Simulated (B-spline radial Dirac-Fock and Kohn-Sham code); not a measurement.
# Radiative decay of the 3d5/2 hole in Cm⁺

System: curium as Cm⁺, [Rn] 5f7 7s2.

These are calculated numbers from a B-spline atomic structure program; the model is independent-particle rates on relativistic LDA orbitals of the hole state (multipoles up to L = 3, Coulomb Auger matrix elements, transition energies from Dirac-Fock).

```tsv
line	multipole	energy (eV)	width (meV)	share (%)
Mζ1	E1	2798.6	5.78	2.61
Mα2	E1	3523.8	9.90	4.46
Mα1	E1	3537.7	194	87.5
M5-O3	E1	3770.0	1.39	0.627
M5-P3	E1	3994.1	0.228	0.103
M5-O6	E1	4010.3	0.510	0.230
M5-O7	E1	4011.7	9.90	4.46
```

The listed lines hold 100.0 % of the radiative rate. The radiative width is 0.222 eV in the length form and 0.222 eV in the velocity form; the two differ because the transition energies are not eigenvalue differences of the potential that gave the orbitals.
